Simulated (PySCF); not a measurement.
# Po⁴¹⁺ (polonium, charge +41) across methods

[Kr] 4d7, high-spin 4F determinant. All numbers are calculated (PySCF 2.14, no relativity, point nucleus, in an uncontracted even-tempered set (18 s from 4.3 bohr⁻², ratio 2.5; 12 p from 5.6 bohr⁻², ratio 2.5; 9 d from 5.6 bohr⁻², ratio 2.5; 4 f from 27 bohr⁻², ratio 2.7; 3 g from 41 bohr⁻², ratio 2.7)).

| method | E (hartree) | mean ε 4p β (eV) | mean ε 4d α (eV) | mean ε 4d β (eV) | Σ⟨r²⟩ (bohr²) | ⟨S²⟩ |
| --- | --- | --- | --- | --- | --- | --- |
| PW91 | -19634.22 | -2217.8 | -2035.9 | -2028.6 | 2.948 | 3.750 |
| UHF | -19631.18736 | -2255.1 | -2068.8 | -2058.5 | 2.951 | 3.751 |
| MN15 | -19637.37 | -2222.2 | -2039.3 | -2033.2 | 2.945 | 3.750 |
| PBE | -19632.70 | -2217.6 | -2035.7 | -2028.3 | 2.948 | 3.750 |
| r2SCAN | -19633.29 | -2221.0 | -2038.3 | -2029.7 | 2.950 | 3.750 |
| PBE0 | -19632.97 | -2227.6 | -2044.5 | -2036.4 | 2.949 | 3.750 |

Q: Estimate the same row for LDA.

A: E (hartree) = -19623.05; mean ε 4p β (eV) = -2217.0; mean ε 4d α (eV) = -2035.3; mean ε 4d β (eV) = -2027.6; Σ⟨r²⟩ (bohr²) = 2.950; ⟨S²⟩ = 3.750.

A non-relativistic calculation at this Z misses sizeable relativistic shifts. Spin-orbit coupling is strong in this species (close to jj coupling), so the high-spin LS determinant is a model state, not a physical level.
